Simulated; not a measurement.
The same molecule with X = B, Al, Ga, In. PBE0-D4/def2-TZVP geometries, multiplicity 1. Each molecule was computed in one conformer, which needn't be the lowest.

Elements past krypton have def2 core potentials. Scalar relativity is left out up to krypton.

| X | molecule | mean X–N bond length / Å | mean X–O bond length / Å | HOMO–LUMO gap (PBE/def2-TZVPP) / eV | LUMO energy (B3LYP/def2-TZVPP) / eV | HOMO energy (ωB97M-V/def2-TZVPP) / eV |
| --- | --- | --- | --- | --- | --- | --- |
| B | `COB(N)N` | 1.418 | 1.381 | 5.43 | 0.55 | -9.15 |
| Ga | `C[O][Ga]([NH2])[NH2]` | 1.815 | 1.787 | 4.71 | -0.39 | -9.47 |
| In | `C[O][In]([NH2])[NH2]` | 2.016 | 1.990 | 3.66 | -1.40 | -9.47 |

Question: Give the row for X = Al, `C[O][Al]([NH2])[NH2]`. (Best estimate.)

Answer: The calculation gave: 
```csv
X,molecule,mean X–N bond length / Å,mean X–O bond length / Å,HOMO–LUMO gap (PBE/def2-TZVPP) / eV,LUMO energy (B3LYP/def2-TZVPP) / eV,HOMO energy (ωB97M-V/def2-TZVPP) / eV
Al,`C[O][Al]([NH2])[NH2]`,1.765,1.688,4.80,-0.14,-9.28
```

From B to In the mean X–N bond length rises at each step, by 0.598 Å in all; the mean X–O bond length rises at each step, by 0.609 Å in all; the HOMO–LUMO gap (PBE/def2-TZVPP) falls at each step, by 1.77 eV in all; the LUMO energy (B3LYP/def2-TZVPP) falls at each step, by 1.95 eV in all; the HOMO energy (ωB97M-V/def2-TZVPP) isn't monotonic: highest at B, lowest at Ga. Bonds lengthen as the atom grows down the group.

B3LYP here is the variant with VWN-RPA as its local correlation; programs differ in this.

Positive LUMOs are unbound, so they and the gaps depend on the basis.

Wall times of runs on species here (12 atoms): PBE0-D4/def2-TZVPP single point (4 runs), 1.9 to 12 s each; B97M-V/def2-TZVPP single point (4 runs), 7.5 to 24 s each; wB97M-V/def2-TZVPP single point (4 runs), 8.5 to 31 s each; PBE0-D4/def2-TZVP relaxation (4 runs), 20 s to 9 min each; PBE0-D4/def2-TZVP vibrational analysis (4 runs), 1.8 to 8.5 min each. They ran on 4 threads of various Arm Neoverse and Intel Xeon processors (where recorded). Some hosts were shared, and the program was a development build.
